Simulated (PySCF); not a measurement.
CH$_{4}$OZn (SMILES [CH3][Zn][OH]), singlet, at a GFN2-xTB geometry (such geometries of metal compounds can be far from the true shape).

Input for PySCF:
```python
from pyscf import gto, scf, dft

mol = gto.M(
    atom='''
Zn   -0.017256    0.014696    0.176109
C    -0.169991    1.585298   -1.038686
H    -0.894382    2.312936   -0.697578
H    -0.478570    1.232777   -2.016775
H     0.783222    2.088236   -1.145615
O     0.232777   -1.667910    0.450131
H     0.265150   -2.243340    1.207772
''',
    basis='def2-svp',
    charge=0,
    spin=0,
    verbose=5,
)

mf = dft.RKS(mol)
mf.xc = 'camb3lyp'
mf.kernel()
```

Predict the total energy from CAMB3LYP/def2-SVP run with PySCF.

-1894.844293 Ha

Estimate the number of basis functions that CAMB3LYP/def2-SVP returns for this input.

79

What is the computed dipole moment (CAMB3LYP/def2-SVP)?

1.95 D

Predict the HOMO-LUMO gap from CAMB3LYP/def2-SVP.

9.41 eV

What Mulliken (on the basis functions themselves) charges in atom order does CAMB3LYP/def2-SVP give?

Zn1 0.59, C2 -0.27, H3 0.02, H4 0.03, H5 0.03, O6 -0.58, H7 0.16

What nuclear repulsion energy does CAMB3LYP/def2-SVP give?

171.6801 Eh
